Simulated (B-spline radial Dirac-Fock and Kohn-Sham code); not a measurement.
**Diagram lines of Cf**

System: atomic californium in the configuration [Rn] 5f9 7s2 7p1 (an excited configuration).

Calculated with a radial B-spline solver, using relaxed Dirac-Fock hole states (ΔSCF) with Breit and QED corrections and a finite nucleus. A line energy is the difference of two single-hole energies; the list is a selection of electric-dipole transitions between resolved j subshells. Electron correlation is not included.

```csv
line,energy (eV),wavelength (Å)
K-N3,133637.7,0.092776
K-N2,133304.6,0.093008
K-M3,129808.4,0.095513
K-M2,128580.2,0.096426
K-L3,115029.2,0.10778
K-L2,109827.1,0.11289
L1-O3,25760.3,0.48130
L2-O4,24967.1,0.49659
L1-N3,24722.4,0.50151
L1-N2,24389.3,0.50836
L2-N4,24111.5,0.51421
L2-N1,23286.4,0.53243
L1-M3,20893.1,0.59342
L2-M4,20621.4,0.60124
L3-O5,19777.6,0.62689
L1-M2,19664.9,0.63048
L3-O1,19483.7,0.63635
L3-N5,18969.2,0.65361
L3-N4,18909.4,0.65568
L2-M1,18338.9,0.67607
```
